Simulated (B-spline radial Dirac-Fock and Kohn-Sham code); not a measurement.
**Radiative decay of the M5 hole in No⁶⁺**

System: the No⁶⁺ ion, [Rn] 5f10.

The computed values come from a B-spline atomic structure program: one-electron (LDA, Dirac) transition rates at Dirac-Fock energies.

| line | multipole | energy (eV) | width (meV) | share (%) |
| --- | --- | --- | --- | --- |
| Mζ1 | E1 | 3271.9 | 8.15 | 2.48 |
| Mα2 | E1 | 4100.2 | 14.1 | 4.28 |
| Mα1 | E1 | 4120.4 | 276 | 84.0 |
| M5-O3 | E1 | 4451.8 | 2.06 | 0.626 |
| M5-P3 | E1 | 4746.0 | 0.404 | 0.123 |
| M5-O6 | E1 | 4748.1 | 1.35 | 0.410 |
| M5-O7 | E1 | 4751.0 | 26.5 | 8.05 |

The listed lines hold 100.0 % of the radiative rate. The radiative width is 0.329 eV in the length form and 0.330 eV in the velocity form; the two differ because the transition energies are not eigenvalue differences of the potential that gave the orbitals.
